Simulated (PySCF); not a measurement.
Field gradients from PBE0/pcSseg-1 densities (PySCF, non-relativistic) at GFN2-xTB geometries, isolated species, one conformer each; χzz is the principal value of largest magnitude, with Q(14N) = 0.02044 b, Q(17O) = −0.0256 b. GFN2-xTB bond lengths can be off by several hundredths of an ångström, more for odd bonds, and the gradients follow them. A larger basis could move these couplings by a tenth or more.

Task: Rank these 14N sites by the size of the quadrupole coupling, smallest first.
A. N2 (imine nitrogen) in `[H]/[N:5]=[CH:4]/[C@H:3]([N:2]=[CH2:1])[C@H:6]1[CH2:7][SiH2:8]1`
B. N1 (primary amine nitrogen) in `[NH2:1][CH2:2][c:3]1[cH:4][cH:5][n:6]([SiH3:7])[cH:8]1`
C. N4 (silicon-bound nitrogen) in `[CH2:1]=[CH:2][CH2:3][NH:4][Si@@H:5]1[CH2:6][CH:7]=[N:8]1`
D. The amide nitrogen of `CO[SiH2]NC(C)=O`
E. N2 (C=N nitrogen) in `[CH:1]1=[N:2][Si@@H:3]([NH:4][CH:5]2[CH2:6][CH2:7]2)[CH2:8]1`
F. The C=N nitrogen of `[H]/N=C(\C=C)OC(F)F`

Result: D (3.314 MHz), F (3.853 MHz), C (4.785 MHz), E (5.144 MHz), A (5.412 MHz), B (5.647 MHz).

Task: Rank these 17O sites by the size of the quadrupole coupling, smallest first.
A. O7 (silanol oxygen) in `[CH3:1][NH:2][C:3](=[O:4])[CH2:5][SiH2:6][OH:7]`
B. O7 (amide oxygen) in `[CH3:1][O:2][SiH2:3][NH:4][C:5]([CH3:6])=[O:7]`
C. The oxygen bonded to 2 C of `[H]/N=C(\C=C)OC(F)F`

Result: A (7.998 MHz), B (9.291 MHz), C (10.68 MHz).

All sites together:

```
nucleus                                                                                      site  Vzz (au)     η  χzz (MHz)
    14N  N4 (silicon-bound nitrogen) in [CH2:1]=[CH:2][CH2:3][NH:4][Si@@H:5]1[CH2:6][CH:7]=[N:8]1    -0.996  0.36     -4.785
    14N    N2 (imine nitrogen) in [H]/[N:5]=[CH:4]/[C@H:3]([N:2]=[CH2:1])[C@H:6]1[CH2:7][SiH2:8]1    -1.127  0.47     -5.412
    14N         N2 (C=N nitrogen) in [CH:1]1=[N:2][Si@@H:3]([NH:4][CH:5]2[CH2:6][CH2:7]2)[CH2:8]1    -1.071  0.80     -5.144
    14N     N1 (primary amine nitrogen) in [NH2:1][CH2:2][c:3]1[cH:4][cH:5][n:6]([SiH3:7])[cH:8]1    -1.176  0.15     -5.647
    14N                                                     the amide nitrogen of CO[SiH2]NC(C)=O    -0.690  0.53     -3.314
    14N                                                   the C=N nitrogen of [H]/N=C(\C=C)OC(F)F    -0.802  0.09     -3.853
    17O                    O7 (silanol oxygen) in [CH3:1][NH:2][C:3](=[O:4])[CH2:5][SiH2:6][OH:7]     1.330  0.54     -7.998
    17O                                           the oxygen bonded to 2 C of [H]/N=C(\C=C)OC(F)F     1.776  0.52     -10.68
    17O                       O7 (amide oxygen) in [CH3:1][O:2][SiH2:3][NH:4][C:5]([CH3:6])=[O:7]    -1.545  0.00      9.291
```

Run times: 7 timed runs behind this (PBE0/pcSseg-1 NMR shielding; inputs of 13 to 18 atoms) took 18 to 54 s of wall time each (median 34 s), on one thread of various Arm Neoverse processors. The hosts were shared with other jobs.
